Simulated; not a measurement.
Reactions of `BO[SiH2]S[SiH3]`.

Isolated molecules relaxed with PBE0-D4/def2-TZVP; ΔE leaves out vibrations. CBS: MP2 limit from def2 TZ/QZ plus the TZ coupled-cluster correction, frozen cores. This one scheme is used for every species. For Ge outer-core shells are correlated without core-valence functions, which leaves a few kJ/mol of doubt a bond. Scalar relativity is left out up to krypton. Each species was taken in one conformer, which may not be the lowest.

| reaction | CCSD/CBS(def2) (kJ/mol) | CCSD(T)/CBS(def2) (kJ/mol) |
| --- | --- | --- |
| `BO[SiH2]S[SiH3]` + H₂ → `BO[SiH3]` + `[SiH3]S` | 49 | 56 |
| `BO[SiH2]S[SiH3]` → `BO[SiH2]S` + `[SiH2]` | 293 | 299 |
| `BO[SiH2]S[SiH3]` + CH₃OH → `CO[SiH2]S[SiH3]` + `BO` | -9 | -11 |
| `BO[SiH2]S[SiH3]` + `OC1[SiH2]S1` → `[SiH3]OC1[SiH2]S1` + `BO[SiH2]S` | -19 | -17 |
| `BO[SiH2]S[SiH3]` + H₂S → `[SiH3]S[SiH2]S` + `BO` | 35 | 31 |
| `BO[SiH2]S[SiH3]` + `[F][GeH3]` → `BO[SiH2][GeH2][F]` + `[SiH3]S` | 67 | 70 |
| `BO[SiH2]S[SiH3]` + `B[SiH2]F` → `BB[SiH2]F` + `O[SiH2]S[SiH3]` | 120 | 119 |

Largest T1 diagnostic: 0.014, for `[SiH2]`.

Wall times of runs on species here (2 to 13 atoms): PBE0-D4/def2-TZVP relaxation (18 runs), 0.15 s to 2.6 min each; PBE0-D4/def2-TZVP vibrational analysis (13 runs), 0.15 s to 3.7 min each. They ran on 2 to 4 threads of various Arm Neoverse and Intel Xeon processors (where recorded). Some hosts were shared, so the times are rough. The program was a development build.
